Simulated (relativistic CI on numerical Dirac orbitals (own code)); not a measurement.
**Sensitivity of the levels of Cm52+ to α and to the nuclear radius**

Computed by Dirac-Coulomb-Breit CI, separate exchange-only KLI orbitals for each configuration, derivatives by finite differences, unscaled Slater integrals, QED left out (own radial code, finite nucleus).

Configurations in the expansion (outside the closed core [Ar] 3d10): 4s2.4p6.4d8, 4s2.4p6.4d7.4f, 4s2.4p5.4d9, 4s2.4p4.4d10, 4s2.4p5.4d8.4f, 4s.4p6.4d9, 4s.4p6.4d8.4f, 4p6.4d10. Levels of other configurations are missing.

With x = (α/α₀)² − 1 an excitation energy changes as ω = ω₀ + qx; K = 2q/ω₀ is the relative enhancement. Terms are leading LS components, so labels can repeat. The field-shift factor is F = δν/δ⟨r²⟩ for the transition from the lowest level.

Lowest level 4s2.4p6.4d8 3F_4.

```
               Level  ω₀ (cm⁻¹)   q (cm⁻¹)  F (GHz/fm²)
    4s2.4p6.4d8 1D_2      41060      660.1        -1.21
    4s2.4p6.4d8 1S_0     139846       7604         1.79
    4s2.4p6.4d8 3F_3     544124     577200           53
    4s2.4p6.4d8 3P_2     589095     578900         53.2
    4s2.4p6.4d8 3P_1     610072     579700         54.7
    4s2.4p6.4d8 1G_4     613797     574100         54.6
    4s2.4p6.4d8 3F_2    1123370  1.156e+06          105
    4s2.4p6.4d8 3P_0    1238272  1.155e+06          108
4s2.4p6.4d7.4f 3G°_4    2403166      19490          122
4s2.4p6.4d7.4f 5G°_5    2419578      27180          123
4s2.4p6.4d7.4f 3F°_3    2427673      42350          122
4s2.4p6.4d7.4f 3P°_2    2434275      24010          122
4s2.4p6.4d7.4f 3F°_2    2445240      28360          120
```

At this charge energies of transitions that change n are usually good to better than 1 %, and those within a shell (Δn = 0) to a few per cent.

**Question.** Which transition from the lowest level has the largest |K|?

**Answer.** 4s2.4p6.4d8 3F_3 at 544124 cm⁻¹, K = 2.12.
